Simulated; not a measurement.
All-electron atom: La3+ in [Xe].

Calculated with a radial shooting solver on a logarithmic mesh with Libxc functionals: Dirac Kohn-Sham, exchange-only PBE, spin-unpolarised, spherical densities, finite nucleus; Fermi nuclear charge, rms radius 4.855 fm.

Energy parts (eV):
part                  energy
total             -231101.57
kinetic            247378.61
electron-nucleus  -561137.18
Hartree             88105.79
exchange            -5448.79

Orbitals (lengths in bohr, moments of r in powers of bohr; <r^-3> diverges for s and p1/2):
orbital  occ.  eigenvalue (eV)      <r>  <r^-3>
1s1/2       2        -38738.98  0.02507       -
2s1/2       2        -6183.076   0.1070       -
2p1/2       2        -5832.908  0.08990       -
2p3/2       4        -5419.738  0.09600    6682
3s1/2       2        -1339.560   0.2849       -
3p1/2       2        -1191.886   0.2747       -
3p3/2       4        -1111.368   0.2867    1336
3d3/2       4        -852.6107   0.2577   218.0
3d5/2       6        -835.3813   0.2615   199.0
4s1/2       2        -287.8633   0.6542       -
4p1/2       2        -233.5251   0.6746       -
4p3/2       4        -216.3760   0.7016   285.5
4d3/2       4        -127.2873   0.7619   38.43
4d5/2       6        -124.3098   0.7715   34.76
5s1/2       2         -60.2947    1.543       -
5p1/2       2         -45.2898    1.716       -
5p3/2       4         -42.6580    1.788   43.66
4f5/2       0         -26.0868    1.121   3.838
4f7/2       0         -25.8007    1.130   3.741
5d3/2       0         -22.6006    2.426   3.649
5d5/2       0         -22.3213    2.455   3.297
6s1/2       0         -20.0535    3.475       -

The highest occupied level is 5p3/2 at -42.658 eV. For comparison, the ionisation energy in NIST's Atomic Spectra Database is 50.0 eV (semi-empirical). In exact Kohn-Sham theory the highest level is minus the ionisation energy, but local and semilocal functionals leave it too shallow, through self-interaction and a potential that decays too fast; potentials with the right tail come closer. The electron density at the nucleus is 3.517e+05 e/bohr^3.

Time and hardware: the calculation behind this took 0.21 s on one thread (processor not recorded).
